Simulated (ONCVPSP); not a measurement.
## Mg: ONCV pseudisation with LDA (Perdew-Zunger), scalar-relativistic reference atom.

```json
{"Element": "magnesium (Mg)", "Generator": "ONCVPSP 4.0.1", "Type": "optimised norm-conserving Vanderbilt (ONCV)", "Functional": "LDA (Perdew-Zunger)", "Relativity": "scalar-relativistic", "Frozen core": "[Ne]", "Valence charge": "2", "Reference configuration": "3s1.5 (charge +0.5)", "Partial waves": "3s: rc 2.45 bohr, ncon 4, nbas 7, qcut 2.1 1/bohr, 2 projectors, debl 2.4 Ha; p scattering state at 0.06 Ha: rc 2.65 bohr, ncon 5, nbas 8, qcut 3.6 1/bohr, 1 projector; d scattering state at 0.3 Ha: rc 2.50 bohr, ncon 3, nbas 5, qcut 4 1/bohr, 2 projectors, debl 3.7 Ha", "Local potential": "polynomial inside 1.85 bohr (lpopt 5, dvloc0 3 Ha)", "Core correction": "none"}
```

Is a potential produced?

No. ONCVPSP 4.0.1 stopped with "test_data: must have ncon+3 <= nbas <= ncon+5, l= 2": the input breaks a rule of the program on the basis size: nbas must lie between ncon + 3 and ncon + 5.

Timing: the ONCVPSP run behind this lasted 0.01 s of wall time on one thread (processor not recorded).
